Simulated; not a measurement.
`F[C]1([InH2])C=N1` + H₂O → `[OH][InH2]` + `FC1C=N1`  (formal hydrolysis of the In–C bond)

Isolated molecules relaxed with PBE0-D4/def2-TZVP; ΔE leaves out vibrations. CCSD(T)/CBS adds triple-zeta CCSD(T) − MP2 to the extrapolated MP2 energy (def2 sets, frozen cores). This one scheme is used for every species. DFT in def2-TZVPP. B3LYP here is the variant with VWN-RPA as its local correlation; programs differ in this. HSE06 is defined as in plane-wave codes. def2 core potentials past Kr. For In outer-core shells are correlated without core-valence functions, which leaves a few kJ/mol of doubt a bond.

`F[C]1([InH2])C=N1`:

```xyz
8

F     0.349   -1.806    0.528
C    -0.129   -0.521    0.309
In    0.864    0.506   -1.316
C    -0.890    0.009    1.402
N    -1.623   -0.436    0.487
H     1.999   -0.341   -2.282
H     0.415    2.156   -1.521
H    -0.986    0.432    2.394
```

H₂O:

Cartesian coordinates in Å:
```
O -0.093 -0.259 -0.275
H -0.475 -0.174 0.601
H 0.569 0.434 -0.326
```

`[OH][InH2]`:

```xyz
5

O     1.298    0.055    0.516
In   -0.456   -0.144   -0.407
H     1.238    0.525    1.350
H    -1.788    0.548    0.422
H    -0.292   -0.984   -1.882
```

`FC1C=N1`:

```xyz
6

F    -0.269   -0.124   -1.655
C    -0.478   -0.064   -0.312
C     0.638   -0.039    0.565
N     0.107    1.090    0.383
H    -1.481   -0.394   -0.065
H     1.483   -0.470    1.084
```

```json
{"level": "LDA (SPW92)", "ΔE (kJ/mol)": "-63.7", "difference from CCSD(T)/CBS": "-0.9"}
{"level": "PBE-D4", "ΔE (kJ/mol)": "-62.5", "difference from CCSD(T)/CBS": "0.3"}
{"level": "revPBE-D4", "ΔE (kJ/mol)": "-60.5", "difference from CCSD(T)/CBS": "2.3"}
{"level": "BLYP-D4", "ΔE (kJ/mol)": "-66.3", "difference from CCSD(T)/CBS": "-3.5"}
{"level": "r2SCAN-D4", "ΔE (kJ/mol)": "-67.8", "difference from CCSD(T)/CBS": "-5.0"}
{"level": "B97M-V", "ΔE (kJ/mol)": "-72.1", "difference from CCSD(T)/CBS": "-9.3"}
{"level": "PBE0-D4", "ΔE (kJ/mol)": "-61.3", "difference from CCSD(T)/CBS": "1.5"}
{"level": "B3LYP-D4", "ΔE (kJ/mol)": "-65.7", "difference from CCSD(T)/CBS": "-2.9"}
{"level": "r2SCAN0-D4", "ΔE (kJ/mol)": "-65.6", "difference from CCSD(T)/CBS": "-2.8"}
{"level": "HSE06-D4", "ΔE (kJ/mol)": "-61.1", "difference from CCSD(T)/CBS": "1.7"}
{"level": "BHLYP-D4", "ΔE (kJ/mol)": "-66.6", "difference from CCSD(T)/CBS": "-3.8"}
{"level": "CAM-B3LYP-D4", "ΔE (kJ/mol)": "-69.4", "difference from CCSD(T)/CBS": "-6.6"}
{"level": "ωB97M-V", "ΔE (kJ/mol)": "-62.9", "difference from CCSD(T)/CBS": "-0.1"}
{"level": "PBE-QIDH", "ΔE (kJ/mol)": "-63.7", "difference from CCSD(T)/CBS": "-0.9"}
{"level": "PBE", "ΔE (kJ/mol)": "-66.2", "difference from CCSD(T)/CBS": "-3.4"}
{"level": "revPBE", "ΔE (kJ/mol)": "-66.3", "difference from CCSD(T)/CBS": "-3.5"}
{"level": "BLYP", "ΔE (kJ/mol)": "-73.4", "difference from CCSD(T)/CBS": "-10.6"}
{"level": "r2SCAN", "ΔE (kJ/mol)": "-68.7", "difference from CCSD(T)/CBS": "-5.9"}
{"level": "PBE0", "ΔE (kJ/mol)": "-64.6", "difference from CCSD(T)/CBS": "-1.8"}
{"level": "B3LYP", "ΔE (kJ/mol)": "-71.7", "difference from CCSD(T)/CBS": "-8.9"}
{"level": "r2SCANh", "ΔE (kJ/mol)": "-67.8", "difference from CCSD(T)/CBS": "-5.0"}
{"level": "r2SCAN0", "ΔE (kJ/mol)": "-66.7", "difference from CCSD(T)/CBS": "-3.9"}
{"level": "HSE06", "ΔE (kJ/mol)": "-64.3", "difference from CCSD(T)/CBS": "-1.5"}
{"level": "BHLYP", "ΔE (kJ/mol)": "-72.9", "difference from CCSD(T)/CBS": "-10.1"}
{"level": "CAM-B3LYP", "ΔE (kJ/mol)": "-73.0", "difference from CCSD(T)/CBS": "-10.2"}
{"level": "LC-ωPBE", "ΔE (kJ/mol)": "-68.5", "difference from CCSD(T)/CBS": "-5.7"}
{"level": "RPA@PBE/def2-TZVPP", "ΔE (kJ/mol)": "-61.4", "difference from CCSD(T)/CBS": "1.4"}
{"level": "HF/def2-SVP", "ΔE (kJ/mol)": "-75.9", "difference from CCSD(T)/CBS": "-13.1"}
{"level": "MP2/def2-SVP", "ΔE (kJ/mol)": "-67.8", "difference from CCSD(T)/CBS": "-5.0"}
{"level": "CCSD/def2-SVP", "ΔE (kJ/mol)": "-68.2", "difference from CCSD(T)/CBS": "-5.4"}
{"level": "HF/def2-TZVPP", "ΔE (kJ/mol)": "-77.6", "difference from CCSD(T)/CBS": "-14.8"}
{"level": "MP2/def2-TZVPP", "ΔE (kJ/mol)": "-60.2", "difference from CCSD(T)/CBS": "2.6"}
{"level": "SCS-MP2/def2-TZVPP", "ΔE (kJ/mol)": "-64.5", "difference from CCSD(T)/CBS": "-1.7"}
{"level": "CCSD/def2-TZVPP", "ΔE (kJ/mol)": "-63.6", "difference from CCSD(T)/CBS": "-0.8"}
{"level": "CCSD(T)/def2-TZVPP", "ΔE (kJ/mol)": "-61.5", "difference from CCSD(T)/CBS": "1.3"}
{"level": "MP2/def2-QZVPP", "ΔE (kJ/mol)": "-61.2", "difference from CCSD(T)/CBS": "1.6"}
{"level": "SCS-MP2/def2-QZVPP", "ΔE (kJ/mol)": "-65.5", "difference from CCSD(T)/CBS": "-2.7"}
{"level": "HF/CBS(def2)", "ΔE (kJ/mol)": "-78.5", "difference from CCSD(T)/CBS": "-15.7"}
{"level": "MP2/CBS(def2)", "ΔE (kJ/mol)": "-61.5", "difference from CCSD(T)/CBS": "1.3"}
{"level": "CCSD/CBS(def2)", "ΔE (kJ/mol)": "-64.9", "difference from CCSD(T)/CBS": "-2.1"}
{"level": "CCSD(T)/CBS", "ΔE (kJ/mol)": "-62.8", "difference from CCSD(T)/CBS": "0"}
```

Largest T1 diagnostic among the species: 0.017.

In def2-TZVPP, CCSD(T) changes the Hartree–Fock value by +16.1 kJ/mol (the triples alone add +2.1 kJ/mol) and MP2 changes it by +17.4 kJ/mol. Leaving LDA and LC-ωPBE aside and taking each functional with its dispersion term where it has one, the values spread over 11.6 kJ/mol, from B97M-V to revPBE-D4.

CCSD(T)/CBS has its own doubt, a few kJ/mol and more with outer-core shells, so smaller differences from it don't rank the levels.

Wall times of runs on species here (3 to 8 atoms): revPBE-D4/def2-TZVPP single point (4 runs), 0.2 to 1.8 s each; PBE-D4/def2-TZVPP single point (4 runs), 0.25 to 2.2 s each; LC-wPBE/def2-TZVPP single point (3 runs), 1 to 2.2 s each; r2SCAN-D4/def2-TZVPP single point (4 runs), 0.45 to 3.9 s each; PBE0-D4/def2-TZVP relaxation (4 runs), 0.8 to 53 s each; PBE0-D4/def2-TZVP vibrational analysis (4 runs), 0.8 s to 1.8 min each. They ran on 2 to 4 threads of various AMD EPYC and Arm Neoverse processors (where recorded). Some hosts were shared with other jobs. The program was a development build.
